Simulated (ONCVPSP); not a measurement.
# calcium: what ONCVPSP 4.0.1 does with a changed input

Command:

```bash
oncvpsp.x < Ca.dat > Ca.out
```

Input:

```
# ATOM AND REFERENCE CONFIGURATION
# atsym  z   nc   nv     iexc    psfile
  Ca 20.00    5    2  -106131      upf
#
#   n    l    f
    1    0    2.00
    2    0    2.00
    2    1    6.00
    3    0    2.00
    3    1    6.00
    4    0    1.75
    4    1    0.25
#
# PSEUDOPOTENTIAL AND OPTIMIZATION
# lmax
    2
#
#   l,   rc,      ep,       ncon, nbas, qcut
    0    2.55    0.00    3    7    3.10
    1    4.00    0.00    4    8    2.30
    2    4.10    0.17    3    7    2.40
#
# LOCAL POTENTIAL
# lloc, lpopt,  rc(5),   dvloc0
    4    4    2.50    0.00
#
# VANDERBILT-KLEINMAN-BYLANDER PROJECTORs
# l, nproj, debl
    0    2    3.00
    1    3    3.10
    2    2    2.70
#
# MODEL CORE CHARGE
# icmod, fcfact, rcfact
    1    0.00    0.00
#
# LOG DERIVATIVE ANALYSIS
# epsh1, epsh2, depsh
   -2.00    5.00    0.02
#
# OUTPUT GRID
# rlmax, drl
    6.00    0.01
#
# TEST CONFIGURATIONS
# ncnf
    4
# nvcnf
#   n    l    f
    2
    4    0    2.00
    4    1    0.00
#
    2
    4    0    1.00
    4    1    0.00
#
    2
    4    0    1.50
    4    1    0.00
#
    3
    4    0    1.50
    4    1    0.00
    3    2    0.50
#
```

This is an input that runs to its end, with one change: model core set to icmod 1, fcfact 0.00, rcfact 0.00. The unchanged file is no sound one. Note: no bound ghost flagged; GHOST(+) flagged for s at 80.0 eV, p at 86.0 eV, p at 176.7 eV.

Question: How does the run end?

Answer: The program refuses the input: "test_data: must have fcfact>0.0 for icmod= 1 or 3".

```
ONCVPSP  (Optimized Norm-Conservinng Vanderbilt PSeudopotential)
scalar-relativistic version 4.0.1

test_data: must have fcfact>0.0 for icmod= 1 or 3
ERROR: test_data found   1 ERROR; stopping
```
